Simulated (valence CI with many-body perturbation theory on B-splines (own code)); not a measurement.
**Sensitivity of CI+MBPT for Ga¹⁷⁺**

Calculated by valence CI with perturbative core correlation (CI+MBPT): four valence electrons over a frozen Dirac-Fock core [Ne], a basis of 6 s, 6 p, 5 d, 3 f, 1 g functions for each j, with the one-electron correlation potential Σ1 (screened to all orders), the two-electron term Σ2, the three-electron term Σ3, Breit, model QED; selected single and double excitations, second order for the rest, scaled by the run's own slope (own B-spline code, finite nucleus).

No measured spectrum was set against this ion. As an estimate, levels of excited configurations hold to 0.05 to 0.15 % of their energy, terms of the ground configuration to about 0.5 %.

The reference run has the lowest level 3s²3p² ³P_0 and an ionisation energy of 639.183 eV. Its largest variational space holds 9989 state functions.

Names give the largest LS component (configuration and term), which can be under half, so a name can repeat, a term be missing and a line seem to break the LS rules; names also repeat where a configuration has a term twice.

Changed runs:
A. Breit term on → off; box radius (bohr) 4.6827 → 9.9
B. three-electron term on → off
C. box radius (bohr) 4.6827 → 3.47
D. scale of Σ2 1 → -1 (bad on purpose)

Excitation energies of the reference run in cm⁻¹, and shifts in cm⁻¹:

| Level | Reference | A | B | C | D |
| --- | --- | --- | --- | --- | --- |
| 3s²3p² ³P_1 | 28055 | +820 | -30 | 0 | -233 |
| 3s²3p² ³P_2 | 45758 | +1168 | +0.1 | +0.1 | -115 |
| 3s²3p² ¹D_2 | 94974 | +1766 | +59 | +0.1 | +86 |
| 3s²3p² ¹S_0 | 152034 | +1585 | +264 | +0.1 | +829 |
| 3s3p³ ⁵S°_2 | 323302 | +597 | -367 | +0.1 | -3026 |
| 3s3p³ ³D°_1 | 415336 | +510 | -258 | +0.1 | -831 |
| 3s3p³ ³D°_2 | 416549 | +661 | -260 | +0.1 | -925 |
| 3s3p³ ³D°_3 | 427208 | +1279 | -278 | +0.1 | -1083 |
| 3s3p³ ³P°_0 | 477599 | +844 | -95 | +0.1 | +203 |
| 3s3p³ ³P°_1 | 480820 | +1113 | -110 | +0.1 | +211 |
| 3s3p³ ³P°_2 | 482589 | +1299 | -157 | +0.1 | +160 |
| 3s3p³ ¹D°_2 | 525692 | +1949 | -227 | +0.3 | +1045 |
| Ionisation energy (eV) | 639.183 | +0.315 | +0.135 | +8e-05 | +0.266 |

Timing: 4 timed runs behind this took 10 to 11 s of wall time each, on one thread of Intel Xeon 6975P-C (Granite Rapids). The hosts were shared, so the times are rough.
